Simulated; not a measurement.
C3H7Si, charge +2, doublet (typed; the unrestricted solution is spin-contaminated), geometry from GFN2-xTB of the parent state (a state made from the parent by changing its charge; the spin is typed, not shown lowest).

Input for the program:
Input:
```yaml
crystal:
  periodic: [false, false, false]
  atoms:
    - {symbol: C, position_ang: [0.07166054, -1.07389880, 0.75107332]}
    - {symbol: C, position_ang: [1.21647703, -0.21911639, 0.17752608]}
    - {symbol: Si, position_ang: [-0.07160241, 0.97363099, -0.59501866]}
    - {symbol: C, position_ang: [-1.14255145, -0.50388412, -0.00456330]}
    - {symbol: H, position_ang: [-0.03171157, -0.90288341, 1.82284416]}
    - {symbol: H, position_ang: [0.21309311, -2.14337808, 0.59131516]}
    - {symbol: H, position_ang: [1.82583574, -0.77478368, -0.53242339]}
    - {symbol: H, position_ang: [1.88638902, 0.18932069, 0.93237250]}
    - {symbol: H, position_ang: [-0.27982443, 2.23653886, 0.12751811]}
    - {symbol: H, position_ang: [-1.99632117, -0.27937673, 0.63267274]}
    - {symbol: H, position_ang: [-1.48854371, -1.17487564, -0.78825468]}
basis:
  gaussian:
    orbitals: STO-3G
total_charge: 2
magnetization: {spin_polarized: true, initial_magnetization: 1}
correlation: {method: mp2}
```

Q: What does this run give for the number of basis functions, SCF-reference <S^2>, MP2 correlation energy, total energy?

A: 
The number of basis functions comes out as 31 and the SCF-reference <S^2> comes out as 0.889. The MP2 correlation energy is -0.1833 Eh and the total energy comes out as -401.284080 Ha.
